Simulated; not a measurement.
The gradient vanishes at this geometry of HfF4 (point group D4h).

```xyz
5

Hf     0.0000     0.0000     0.0000
F      1.9436     0.0000     0.0000
F      0.0000     1.9436     0.0000
F     -1.9436     0.0000     0.0000
F      0.0000    -1.9436     0.0000
```
Charge 0, spin multiplicity 1.

A frequency calculation with PBE/def2-TZVP with def2 ECPs, restricted follows. What does it show?

Saddle of order 2, 180i, 66i cm⁻¹. Vibrational wavenumbers (cm⁻¹): 180i, 66i, 173, 173, 254, 577, 590, 590, 639. The lowest imaginary mode moves mainly F2, F3, F4, F5. Stepping along it and relaxing lowers the energy by 51.4 kcal/mol: the bonds are kept, in a shape that is tetrahedral (that point against this one: sorted bond angles differing by up to 71°), and the point group is then Td (minimum). Spin–orbit coupling is left out, which matters for heavy atoms.
